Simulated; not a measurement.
Consider the substitution at a C–Ga bond: `C[CH2][Ga]1[O][SiH2]1` + `CC(C)S` → `CCSC(C)C` + `[O]1[SiH2][GaH]1`.

Isolated molecules relaxed with PBE0-D4/def2-TZVP; ΔE leaves out vibrations. CCSD(T)/CBS is the MP2 limit (def2-TZVPP, def2-QZVPP) plus CCSD(T) − MP2 in def2-TZVPP, frozen cores. Functionals use def2-TZVPP. For Ga outer-core shells are correlated without core-valence functions, which leaves a few kJ/mol of doubt a bond. Scalar relativity is left out up to krypton. Each species was taken in one conformer, which may not be the lowest.

| level | ΔE (kJ/mol) | difference from CCSD(T)/CBS |
| --- | --- | --- |
| PBE-D4 | 37.1 | -4.5 |
| B2PLYP | 40.2 | -1.4 |
| PBE | 40.0 | -1.6 |
| PBE0 | 38.4 | -3.2 |
| MP2/def2-TZVPP | 40.2 | -1.4 |
| SCS-MP2/def2-TZVPP | 38.8 | -2.8 |
| CCSD/def2-TZVPP | 39.9 | -1.7 |
| HF/CBS(def2) | 33.0 | -8.6 |
| MP2/CBS(def2) | 42.3 | 0.7 |
| CCSD/CBS(def2) | 42.1 | 0.5 |
| CCSD(T)/CBS | 41.6 | 0 |

Largest T1 diagnostic among the species: 0.017.

The D4 term adds −4.2 kJ/mol with B3LYP and −2.5 kJ/mol with PBE0; it sums over pairs of atoms, weighted by their polarisabilities, and B3LYP, whose exchange is more repulsive, gets the larger term. In def2-TZVPP, CCSD(T) changes the Hartree–Fock value by +4.6 kJ/mol (the triples alone add −0.5 kJ/mol) and MP2 changes it by +5.3 kJ/mol.

B3LYP here is the variant with VWN-RPA as its local correlation; programs differ in this.

CCSD(T)/CBS has its own doubt, a few kJ/mol and more with outer-core shells, so smaller differences from it don't rank the levels.

Wall times of runs on species here (6 to 18 atoms): PBE-D4/def2-TZVPP single point (4 runs), 1.6 to 9 s each on 2 to 4 threads, plus one NVIDIA H100 GPU for one of the runs; PBE0-D4/def2-TZVP vibrational analysis (2 runs), 54 to 93 s each on 2 to 4 threads. They ran on various AMD EPYC, Arm Neoverse and Intel Xeon processors (where recorded). Some hosts and some GPUs were shared, and the program was a development build.
